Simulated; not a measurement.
Reactions of CH7FSSi2 (`C[SiH](F)[SiH2]S`).

Gas-phase electronic energies from the program, PBE0-D4/def2-TZVP geometries. CCSD(T)/CBS is the MP2 limit (def2-TZVPP, def2-QZVPP) plus CCSD(T) − MP2 in def2-TZVPP, frozen cores. This one scheme is used for every species. Double bonds are as drawn, so ΔE can hold a change between cis and trans. Functionals use def2-TZVPP. For Ga outer-core shells are correlated without core-valence functions, which leaves a few kJ/mol of doubt a bond. Scalar relativity is left out up to krypton. One conformer a species, not always the lowest. Close contacts that the SMILES don't draw, and that count in the energies: S···Ga 2.84 Å in `[CH3][GaH][SiH2]S`.

| reaction | CCSD/CBS(def2) (kcal/mol) | PBE0-D4 (kcal/mol) | B2PLYP (kcal/mol) | MP2/CBS(def2) (kcal/mol) | CCSD(T)/CBS(def2) (kcal/mol) |
| --- | --- | --- | --- | --- | --- |
| `C[SiH](F)[SiH2]S` + `C[BH][GaH][CH3]` → `[CH3][GaH][SiH2]S` + `CB[SiH](C)F` | -2.7 | -4.3 | -3.4 | -3.7 | -3.5 |
| `C[SiH](F)[SiH2]S` + `O[SiH2]O` → `C[SiH](F)O[SiH2]O` + `[SiH3]S` | -35.3 | -30.3 | -35.3 | -35.5 | -34.4 |
| `C[SiH](F)[SiH2]S` + `N[SiH3]` → `[SiH3]N[SiH2]S` + `C[SiH2]F` | -19.3 | -15.3 | -19.4 | -20.7 | -18.9 |
| `C[SiH](F)[SiH2]S` + `C/C=C(/C)F` → `C[SiH2][SiH2]S` + `C/C(F)=C(/C)F` | 51.3 | 46.6 | 49.8 | 53.3 | 50.7 |
| `C[SiH](F)[SiH2]S` + `[OH][AlH2]` → `C[SiH](F)[O][AlH2]` + `[SiH3]S` | -36.7 | -31.4 | -37.0 | -36.6 | -35.6 |
| `C[SiH](F)[SiH2]S` + `[OH][AlH2]` → `[AlH2][O][SiH2]S` + `C[SiH2]F` | -32.5 | -27.2 | -32.9 | -33.0 | -31.5 |
| `C[SiH](F)[SiH2]S` + `CBNC` → `CBN(C)C` + `F[SiH2][SiH2]S` | 18.4 | 18.6 | 18.2 | 18.6 | 18.1 |
| `C[SiH](F)[SiH2]S` + `N[SiH2]S[SiH3]` → `C[SiH](F)[SiH2]N` + `[SiH3]S[SiH2]S` | 3.4 | 3.3 | 3.5 | 3.1 | 3.2 |
| `C[SiH](F)[SiH2]S` + `N[SiH](Cl)Cl` → `C[SiH](F)N[SiH](Cl)Cl` + `[SiH3]S` | -21.7 | -18.0 | -21.3 | -22.8 | -21.4 |
| `C[SiH](F)[SiH2]S` + `NB(F)F` → `C[SiH](F)[SiH2]F` + `NB(F)S` | 5.0 | 6.6 | 4.5 | 4.7 | 5.0 |

Largest T1 diagnostic: 0.013, for `[CH3][GaH][SiH2]S`.

Wall times of runs on species here (5 to 15 atoms): PBE0-D4/def2-TZVPP single point (27 runs), 0.6 to 8 s each on 2 to 4 threads, plus one NVIDIA H100 GPU for 2 of the runs; PBE0-D4/def2-TZVP vibrational analysis (16 runs), 15 s to 3.1 min each on 2 to 4 threads, plus one NVIDIA H100 GPU for one of the runs. They ran on various AMD EPYC, Arm Neoverse and Intel Xeon processors (where recorded). Some hosts and some GPUs were shared, so the times are rough. The program was a development build.
